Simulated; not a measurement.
Al(SeMe2)Et3 (C8H21AlSe). Total charge 0; singlet. Geometry PBE-D4/def2-SVP.

Cartesian coordinates in Å:
```
Al 0.013 0.373 0.474
Se -0.093 -1.541 -1.347
C 1.833 -1.837 -1.555
C -0.373 -0.410 -2.922
H 2.355 -0.865 -1.624
H 2.021 -2.459 -2.449
H 2.165 -2.372 -0.646
H 0.294 0.471 -2.875
H -0.193 -0.999 -3.840
H -1.428 -0.080 -2.885
C 1.460 1.578 -0.224
C 1.547 2.891 0.579
H 1.294 1.822 -1.300
H 2.447 1.060 -0.187
H 2.343 3.579 0.215
H 0.593 3.460 0.541
H 1.759 2.703 1.654
C 0.496 -0.759 2.055
C -0.277 -2.072 2.270
H 0.374 -0.110 2.955
H 1.591 -0.966 2.017
H 0.031 -2.619 3.189
H -1.372 -1.902 2.352
H -0.141 -2.783 1.424
C -1.857 1.056 0.250
C -3.009 0.046 0.372
H -1.919 1.593 -0.726
H -1.992 1.863 1.009
H -4.014 0.503 0.237
H -2.933 -0.773 -0.378
H -3.016 -0.452 1.365
```

The 6-31G sets use Cartesian d functions.

(1) Estimate the orbital energies around the gap (eV) with HF/6-31G, PBE-D4/def2-SVP, PBE-D4/def2-TZVP, r2SCAN-D4/def2-TZVP, PBE0-D4/def2-TZVP.

## Answers

(1) 
```csv
orbital,HF/6-31G,PBE-D4/def2-SVP,PBE-D4/def2-TZVP,r2SCAN-D4/def2-TZVP,PBE0-D4/def2-TZVP
HOMO−13,-15.04,-9.48,-9.57,-9.97,-11.14
HOMO−12,-14.65,-9.35,-9.37,-9.74,-10.86
HOMO−11,-13.46,-9.15,-9.21,-9.57,-10.57
HOMO−10,-13.30,-8.45,-8.51,-8.81,-9.89
HOMO−9,-13.07,-8.25,-8.30,-8.61,-9.66
HOMO−8,-13.02,-8.14,-8.22,-8.53,-9.63
HOMO−7,-12.64,-8.14,-8.21,-8.52,-9.57
HOMO−6,-12.52,-7.63,-7.72,-8.03,-9.11
HOMO−5,-12.50,-7.56,-7.67,-7.98,-9.08
HOMO−4,-12.17,-7.45,-7.55,-7.81,-8.90
HOMO−3,-11.92,-7.31,-7.42,-7.72,-8.80
HOMO−2,-9.88,-5.95,-6.02,-6.27,-7.19
HOMO−1,-9.30,-5.09,-5.18,-5.42,-6.40
HOMO,-9.27,-5.08,-5.17,-5.40,-6.38
LUMO,3.45,-1.16,-1.33,-1.12,-0.43
LUMO+1,4.29,-0.35,-0.60,-0.29,0.31
LUMO+2,4.52,0.28,-0.16,0.39,0.68
LUMO+3,4.87,0.61,0.22,0.70,1.00
LUMO+4,5.72,1.12,0.69,1.22,1.55
LUMO+5,5.77,1.45,0.99,1.62,1.85
```

Run times: 5 timed runs behind this (inputs of 31 atoms) took 8.6 to 63 s of wall time each (median 32 s), on 4 threads of AMD EPYC. Among them: PBE-D4/def2-SVP single point, 15 s; PBE-D4/def2-TZVP single point, 32 s; r2SCAN-D4/def2-TZVP single point, 60 s; PBE0-D4/def2-TZVP single point, 63 s. Launch command: `dft run in.yaml --threads 4 --pin off --events-out ev --progress --plain --max-ram 6963MiB`. Each time covers all that its run computed. The hosts were shared with other jobs. The program was a development build.
